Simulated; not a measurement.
Program: an electronic-structure code.

Input:

```yaml
crystal:
  lattice:
    - [7.67918, 0.0, 0.0]
    - [0.0, 15.358359, 0.0]
    - [0.0, 0.0, 20.219735]
  atoms:
    - { symbol: H, position: [0.409392, 0.0, 0.0494566] }
    - { symbol: H, position: [0.090608, 0.0, 0.0494566] }
    - { symbol: H, position: [0.909392, 0.0, 0.0494566] }
    - { symbol: H, position: [0.590608, 0.0, 0.0494566] }
    - { symbol: H, position: [0.409392, 0.25, 0.0494566] }
    - { symbol: H, position: [0.090608, 0.25, 0.0494566] }
    - { symbol: H, position: [0.909392, 0.25, 0.0494566] }
    - { symbol: H, position: [0.590608, 0.25, 0.0494566] }
    - { symbol: H, position: [0.409392, 0.5, 0.0494566] }
    - { symbol: H, position: [0.090608, 0.5, 0.0494566] }
    - { symbol: H, position: [0.909392, 0.5, 0.0494566] }
    - { symbol: H, position: [0.590608, 0.5, 0.0494566] }
    - { symbol: H, position: [0.409392, 0.75, 0.0494566] }
    - { symbol: H, position: [0.090608, 0.75, 0.0494566] }
    - { symbol: H, position: [0.909392, 0.75, 0.0494566] }
    - { symbol: H, position: [0.590608, 0.75, 0.0494566] }
    - { symbol: Si, position: [0.25, 0.0, 0.0922613] }
    - { symbol: Si, position: [0.75, 0.0, 0.0922613] }
    - { symbol: Si, position: [0.25, 0.25, 0.0922613] }
    - { symbol: Si, position: [0.75, 0.25, 0.0922613] }
    - { symbol: Si, position: [0.25, 0.5, 0.0922613] }
    - { symbol: Si, position: [0.75, 0.5, 0.0922613] }
    - { symbol: Si, position: [0.25, 0.75, 0.0922613] }
    - { symbol: Si, position: [0.75, 0.75, 0.0922613] }
    - { symbol: Si, position: [0.20571764, 0.12482456, 0.15409243] }
    - { symbol: Si, position: [0.72140295, 0.1269129, 0.15294576] }
    - { symbol: Si, position: [0.26082539, 0.36862873, 0.1609427] }
    - { symbol: Si, position: [0.77391831, 0.37246665, 0.16393565] }
    - { symbol: Si, position: [0.29501617, 0.61769268, 0.15578803] }
    - { symbol: Si, position: [0.78774608, 0.63608023, 0.15924953] }
    - { symbol: Si, position: [0.25438202, 0.87907118, 0.15638993] }
    - { symbol: Si, position: [0.74831873, 0.88111711, 0.16168184] }
    - { symbol: Si, position: [-0.04378858, 0.11648756, 0.22829778] }
    - { symbol: Si, position: [0.46299549, 0.13937236, 0.21623671] }
    - { symbol: Si, position: [0.01305211, 0.37709902, 0.2399492] }
    - { symbol: Si, position: [0.51173911, 0.3747587, 0.22552755] }
    - { symbol: Si, position: [0.03874964, 0.61580014, 0.22093756] }
    - { symbol: Si, position: [0.52979069, 0.63268293, 0.21694455] }
    - { symbol: Si, position: [0.01238211, 0.88571777, 0.22486214] }
    - { symbol: Si, position: [0.49880071, 0.88001709, 0.22982061] }
    - { symbol: Si, position: [0.00207465, 0.00266787, 0.29752147] }
    - { symbol: Si, position: [0.49968501, 0.01630107, 0.28278789] }
    - { symbol: Si, position: [0.04267598, 0.23957308, 0.28867792] }
    - { symbol: Si, position: [0.51062387, 0.25274185, 0.29127126] }
    - { symbol: Si, position: [-0.02825755, 0.50452527, 0.29980803] }
    - { symbol: Si, position: [0.46900467, 0.51453286, 0.28044985] }
    - { symbol: Si, position: [0.01282321, 0.751982, 0.28180133] }
    - { symbol: Si, position: [0.49974609, 0.74821967, 0.29328529] }
    - { symbol: Si, position: [0.26461269, 0.04136492, 0.35801756] }
    - { symbol: Si, position: [0.75869489, 0.05770952, 0.33568389] }
    - { symbol: Si, position: [0.28911127, 0.19137524, 0.34159832] }
    - { symbol: Si, position: [0.79143026, 0.21113551, 0.33675042] }
    - { symbol: Si, position: [0.2343574, 0.5591616, 0.3564238] }
    - { symbol: Si, position: [0.70583682, 0.54558636, 0.34052383] }
    - { symbol: Si, position: [0.25624364, 0.72369407, 0.35647101] }
    - { symbol: Si, position: [0.7636246, 0.69791657, 0.34723827] }
    - { symbol: Cl, position: [0.68232568, -0.00510505, 0.43375954] }
    - { symbol: Cl, position: [0.21421191, 0.24558923, 0.43412538] }
    - { symbol: Cl, position: [0.73526866, 0.29772292, 0.41457154] }
    - { symbol: Cl, position: [0.29756577, 0.49069701, 0.43662747] }
    - { symbol: Cl, position: [0.77025636, 0.50804429, 0.43192995] }
    - { symbol: Cl, position: [0.24110199, 0.81167352, 0.44376307] }
    - { symbol: Cl, position: [0.81044698, 0.76153565, 0.43793998] }
    - { symbol: Al, position: [0.34954823, 0.98105873, 0.47797262] }
basis:
  ecutwfc: 420.0
kpoints:
  mp_grid: { grid: [1, 1, 1] }
hamiltonian:
  xc: pbe
  pseudopotentials: { kind: paw, paw: { folder: soft_1 } }
scf:
  occupations: { method: fermi_dirac, width: 0.02 }
  lower_state_search: "off"
  max_iter: 76
md:
  timestep: 0.5
  n_steps: 25
  ensemble: nvt_langevin
  temperature: 30000.0
  initial_velocities: maxwell_boltzmann
  seed: 819700
  friction: 0.005
  constraints:
    - { sites: [0, 1, 2, 3, 4, 5, 6, 7, 8, 9, 10, 11, 12, 13, 14, 15, 16, 17, 18, 19, 20, 21, 22, 23] }
```

Run as:

```bash
$ dft run input.yaml --threads 4 --pin off --max-ram 10240MiB --backend cpu --events-out ev --progress --plain --runs-dir out
```

Is this a sound run?

The starting temperature is far beyond what bonds survive. The program accepted the input, but its numbers aren't properties of this system. The run was cut off at its time limit.

```
md step     0: t =     0.00 fs  T = 30000.0 K  F+E_penalty+E_count = -33770.52356818 eV  E_kin = 155.111999 eV  (13 SCF iters)
md step     1: t =     0.50 fs  T = 30392.7 K  F+E_penalty+E_count = -33770.38944639 eV  E_kin = 157.142264 eV  (9 SCF iters)
md step     2: t =     1.00 fs  T = 29867.2 K  F+E_penalty+E_count = -33769.90498123 eV  E_kin = 154.425164 eV  (9 SCF iters)
md step     3: t =     1.50 fs  T = 29936.9 K  F+E_penalty+E_count = -33769.09055203 eV  E_kin = 154.785883 eV  (10 SCF iters)
md step     4: t =     2.00 fs  T = 29163.4 K  F+E_penalty+E_count = -33767.95666483 eV  E_kin = 150.786520 eV  (10 SCF iters)
md step     5: t =     2.50 fs  T = 28083.8 K  F+E_penalty+E_count = -33766.53122245 eV  E_kin = 145.204291 eV  (5 SCF iters)
md step     6: t =     3.00 fs  T = 27975.6 K  F+E_penalty+E_count = -33764.83012478 eV  E_kin = 144.644849 eV  (6 SCF iters)
md step     7: t =     3.50 fs  T = 27351.5 K  F+E_penalty+E_count = -33762.85997669 eV  E_kin = 141.417996 eV  (6 SCF iters)
md step     8: t =     4.00 fs  T = 26653.8 K  F+E_penalty+E_count = -33760.65209234 eV  E_kin = 137.810803 eV  (6 SCF iters)
md step     9: t =     4.50 fs  T = 25955.9 K  F+E_penalty+E_count = -33758.24354021 eV  E_kin = 134.202557 eV  (7 SCF iters)
md step    10: t =     5.00 fs  T = 25745.6 K  F+E_penalty+E_count = -33755.65545316 eV  E_kin = 133.115210 eV  (11 SCF iters)
md step    11: t =     5.50 fs  T = 25437.3 K  F+E_penalty+E_count = -33752.89770640 eV  E_kin = 131.520759 eV  (8 SCF iters)
md step    12: t =     6.00 fs  T = 24790.0 K  F+E_penalty+E_count = -33750.00136154 eV  E_kin = 128.174149 eV  (8 SCF iters)
md step    13: t =     6.50 fs  T = 24430.8 K  F+E_penalty+E_count = -33746.99797632 eV  E_kin = 126.316945 eV  (10 SCF iters)
md step    14: t =     7.00 fs  T = 24072.2 K  F+E_penalty+E_count = -33743.93942330 eV  E_kin = 124.463048 eV  (10 SCF iters)
md step    15: t =     7.50 fs  T = 23379.4 K  F+E_penalty+E_count = -33740.93549963 eV  E_kin = 120.880626 eV  (11 SCF iters)
md step    16: t =     8.00 fs  T = 22654.6 K  F+E_penalty+E_count = -33738.03324135 eV  E_kin = 117.133093 eV  (10 SCF iters)
md step    17: t =     8.50 fs  T = 21702.7 K  F+E_penalty+E_count = -33735.27352499 eV  E_kin = 112.211568 eV  (8 SCF iters)
md step    18: t =     9.00 fs  T = 21426.9 K  F+E_penalty+E_count = -33732.71835543 eV  E_kin = 110.785530 eV  (8 SCF iters)
md step    19: t =     9.50 fs  T = 20815.2 K  F+E_penalty+E_count = -33730.42219157 eV  E_kin = 107.622756 eV  (8 SCF iters)
md step    20: t =    10.00 fs  T = 20860.8 K  F+E_penalty+E_count = -33728.41186598 eV  E_kin = 107.858723 eV  (10 SCF iters)
md step    21: t =    10.50 fs  T = 20678.0 K  F+E_penalty+E_count = -33726.65190147 eV  E_kin = 106.913700 eV  (7 SCF iters)
md step    22: t =    11.00 fs  T = 20263.5 K  F+E_penalty+E_count = -33725.23525065 eV  E_kin = 104.770466 eV  (8 SCF iters)
md step    23: t =    11.50 fs  T = 19455.5 K  F+E_penalty+E_count = -33724.20960204 eV  E_kin = 100.592630 eV  (7 SCF iters)
md step    24: t =    12.00 fs  T = 19376.0 K  F+E_penalty+E_count = -33723.50801885 eV  E_kin = 100.181907 eV  (7 SCF iters)
Error: SIGTERM received: cancelled by the caller after 6 completed SCF iterations
```
